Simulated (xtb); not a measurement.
In(F)(vinyl)2 (C₄H₆FIn), SMILES C=[CH][In]([F])[CH]=C. All values are semi-empirical tight-binding results from xtb (GFN2-xTB unless named), good for trends rather than for accurate numbers. Geometry optimised at GFN2-xTB. Other conformers were not sampled.

Optimised geometry:

```xyz
12

In    -0.0266    -0.0050     0.0846
F     -1.0777     0.9064     1.5130
C      0.7795    -1.9128     0.9375
C      1.5444    -2.7571     0.2763
H      0.4850    -2.0854     1.9673
H      1.9178    -3.6690     0.7304
H      1.8472    -2.5910    -0.7481
C     -0.1029     1.2585    -1.7637
C     -0.7991     2.3754    -1.7261
H      0.4329     0.9311    -2.6449
H     -0.8844     3.0400    -2.5789
H     -1.3265     2.6786    -0.8298
```

For metal compounds this method's bond lengths and energies can be far off.

Computed properties:
```json
{
  "orbital_gap": "2.99 eV",
  "zero_point_energy": "49.8 kcal/mol",
  "G − E(el) at 298.15 K (modified RRHO)": "26.9 kcal/mol"
}
```

**Question.** Give the atomic charges and the Wiberg bond orders between heavy atoms. (Estimate from the structure and the level; the computed values follow.)

**Answer.** charges (e) In1 0.25, F2 -0.40, C3 -0.07, C4 -0.07, H5 0.09, H6 0.06, H7 0.06, C8 -0.08, C9 -0.06, H10 0.06, H11 0.06, H12 0.10. Bond orders In1–F2 0.91, In1–C3 0.70, C3–C4 1.99, In1–C8 0.70, C8–C9 1.99.
